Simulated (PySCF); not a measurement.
Orbital gap (eV) of eight molecules of H, C, N, O, S and their like: PBE beside ωB97X, computed with PySCF for isolated molecules in the bases named; differences from unrounded values. The eight are the first of their class met in an unordered collection, after screening for sound electronic states; none was chosen by its value. Each molecule has one DFT geometry for both levels.

```csv
molecule,basis,ωB97X,PBE,difference
"thiourea (CH₄N₂S), SMILES NC(N)=S",def2-TZVPD,10.02,3.61,-6.42
"diphosphane (H₄P₂), SMILES PP",def2-TZVPD,10.61,4.60,-6.01
"but-3-ene-1-selenol (C4H8Se), SMILES C=CCC[SeH]",def2-TZVP,10.66,4.09,-6.57
"(E)-3-methoxyprop-2-en-1-amine (C₄H₉NO), SMILES CO/C=C/CN",def2-TZVP,11.61,4.88,-6.73
"C4H6O, SMILES C(=O)C1CC1",def2-TZVP,11.40,3.91,-7.49
"C4H6OSe, SMILES [C@@H]1(CCC1=O)[SeH]",def2-TZVP,9.86,3.08,-6.78
"Se(OMe)(SeH) (CH4OSe2), SMILES CO[Se][SeH]",def2-TZVP,9.90,3.47,-6.44
"C5H6O, SMILES C#CC(OC)=C",def2-TZVP,10.03,3.69,-6.35
```

PBE lies below ωB97X in 8 and above it in 0 of the eight; the mean signed difference is -6.60 and the largest -7.49 eV.
